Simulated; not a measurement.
Valence configurations of neutral plutonium (all share [Rn]). All-electron calculation, Dirac Kohn-Sham, PBE, spin-unpolarised, spherical densities, point nucleus; open shells fill j = l - 1/2 first. Program: a radial shooting solver on a logarithmic mesh with Libxc functionals. Energies are relative to 5f6 7s2; eigenvalues in eV.

valence              E (eV)  e(5f5/2)  e(6d3/2)  e(7p1/2)  e(7s1/2)
5f6 7s2               0.000    -2.069         -         -    -3.837
5f6 6d1 7s1           2.352    -1.456    -1.204         -    -3.595
5f6 6d2               4.767    -1.104    -1.055         -         -
5f5.5 7s2 7p0.5       0.861    -4.628         -    -1.850    -4.621
5f5.5 7s1 7p1.5       3.691    -5.677         -    -2.332    -5.219
5f5 6d1 7s1 7p1       4.431    -6.220    -3.207    -2.070    -4.937
5f6 7s1 7p1           2.549    -3.162         -    -1.894    -4.504
5f5.5 6d1 7s1 7p0.5   2.897    -3.676    -2.132    -1.648    -4.249
5f5 6d1 7s2           1.623    -5.161    -2.393         -    -4.305

NIST lists [Rn] 5f6 7s2 as the ground configuration; this level of theory agrees among the configurations tried. The energies are those of spherical spin-averaged densities, not of single terms. No valid solution was reached for [Rn] 5f7 7s1.

Cost: 10 timed runs behind this (1 unconverged or failed) lasted 0.31 to 3.1 s of wall time each (median 0.33 s), on one thread (processor not recorded).
